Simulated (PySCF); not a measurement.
Isomers of C6H15N. Theory: TDDFT PBE0/def2-SVPD, vertical, gas phase, core orbitals frozen in the response in PySCF. Geometries: GFN2-xTB; one conformer of each isolated species. Triplets are in the Tamm–Dancoff approximation.

A. n,2,2-trimethylpropan-1-amine (`C(C)(CNC)(C)C`)
B. isohexylamine (`C(C(C)C)CCN`)
C. N-methylisoamylamine (`C(CNC)C(C)C`)
D. methylethylisopropylamine (`CN(CC)C(C)C`)

Lowest singlet levels (six at most, fewer where fewer were computed) with oscillator strengths:

1. 6.20 eV (f 0.008); 7.03 eV (f 0.003); 7.11 eV (f 0.019); 7.25 eV (f 0.020); 7.87 eV (f 0.000); 7.96 eV (f 0.027); T1 5.91 eV
2. 5.56 eV (f 0.007); 6.18 eV (f 0.014); 6.21 eV (f 0.008); 6.31 eV (f 0.044); 7.00 eV (f 0.032); 7.05 eV (f 0.026); T1 5.44 eV
3. 5.85 eV (f 0.005); 6.57 eV (f 0.008); 6.68 eV (f 0.020); 7.13 eV (f 0.045); 7.43 eV (f 0.007); 7.74 eV (f 0.015); T1 5.65 eV
4. 5.76 eV (f 0.003); 6.36 eV (f 0.008); 6.43 eV (f 0.012); 6.57 eV (f 0.004); 7.20 eV (f 0.008); 7.42 eV (f 0.012); T1 5.58 eV

**Question.** Match each spectrum to its molecule.

**Answer.** 1 = B, 2 = D, 3 = A, 4 = C.
- A: S1 at 5.85 eV, HOMO→LUMO (88%), HOMO→LUMO+1 (10%); Löwdin shares by element: HOMO nitrogen 58%, carbon 19% or more, hydrogen 5% or more (atoms not listed hold the other 17%); LUMO carbon 37% or more (atoms not listed hold the other 63%); HOMO -6.39 and LUMO 0.64 eV.
- B: S1 at 6.20 eV, HOMO→LUMO (80%), HOMO→LUMO+1 (15%); Löwdin shares by element: HOMO nitrogen 60%, carbon 13% or more, hydrogen 13% or more; LUMO carbon 24% or more, hydrogen 17% or more (atoms not listed hold the other 59%); HOMO -6.78 and LUMO 0.78 eV.
- C: S1 at 5.76 eV, HOMO→LUMO (73%), HOMO→LUMO+1 (22%); Löwdin shares by element: HOMO nitrogen 57%, carbon 25% or more (atoms not listed hold the other 18%); LUMO carbon 37% or more (atoms not listed hold the other 63%); HOMO -6.18 and LUMO 0.75 eV.
- D: S1 at 5.56 eV, HOMO→LUMO (98%); Löwdin shares by element: HOMO nitrogen 56%, carbon 20% or more (atoms not listed hold the other 24%); LUMO carbon 38% or more (atoms not listed hold the other 62%); HOMO -5.88 and LUMO 0.74 eV.
A and C have S1 within 0.10 eV of each other; their strongest listed levels stand at 7.13 eV (f 0.045) and 6.43 eV (f 0.012).

Without π bonds the low states may be Rydberg-like; a valence basis with one diffuse set may place them up to an eV too high.

Run times: 4 timed runs behind this (TDDFT PBE0/def2-SVPD; inputs of 22 atoms) took 49 to 94 s of wall time each, on one thread of various Arm Neoverse processors. The hosts were shared with other jobs, which can slow a run.
